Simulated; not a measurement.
C2H6OSSi can be A, `OC1(S)C[SiH2]1`, or B, `C=C(O)S[SiH3]`.

Isolated molecules relaxed with PBE0-D4/def2-TZVP; ΔE leaves out vibrations. CBS: MP2 limit from def2 TZ/QZ plus the TZ coupled-cluster correction, frozen cores. Functionals use def2-TZVPP. B3LYP here is the variant with VWN-RPA as its local correlation; programs differ in this. One conformer a species, not always the lowest.

Which is lower in electronic energy at CCSD(T)/CBS, and by how much? (Best estimate.)

The calculation gave: B, by 28.0 kcal/mol.

Give E(B) − E(A) in kcal/mol with B3LYP-D4, HF/def2-TZVPP, MP2/def2-TZVPP, CCSD(T)/def2-SVP, LDA (SPW92), BLYP-D4, B2PLYP. (An estimate is asked.)

Computed: B3LYP-D4 -30.2, HF/def2-TZVPP -34.8, MP2/def2-TZVPP -27.2, CCSD(T)/def2-SVP -27.6, LDA (SPW92) -22.1, BLYP-D4 -30.9, B2PLYP -29.5. None reverses the order clearly.

Does the order hold for the free energy at 298.15 K (harmonic terms from PBE0-D4)? (Estimate.)

Computed: Yes: G(B) − G(A) = -29.3 kcal/mol, for one conformer each. Modes under 60 cm⁻¹, often nearly free rotors, make the harmonic entropy too high.

Largest T1 diagnostic: 0.012.

Leaving LDA and LC-ωPBE aside and taking each functional with its dispersion term where it has one, the values, not all of them listed here, spread over 4.8 kcal/mol, from BLYP-D4 to PBE-QIDH. LDA lies +4.4 kcal/mol from PBE without D4. In def2-TZVPP, CCSD(T) changes the Hartree–Fock value by +6.6 kcal/mol (the triples alone add +0.1 kcal/mol) and MP2 changes it by +7.6 kcal/mol.

Wall times of runs on species here (11 atoms): BLYP-D4/def2-TZVPP single point (2 runs), 2 to 2.4 s each; PBE0-D4/def2-TZVPP single point (2 runs), 2.9 to 3.9 s each; PBE0-D4/def2-TZVP relaxation (2 runs), 43 to 46 s each; PBE0-D4/def2-TZVP vibrational analysis (2 runs), 2.4 to 3.1 min each. They ran on 4 threads of Arm Neoverse V2. The hosts were shared, so the times are rough. The program was a development build.
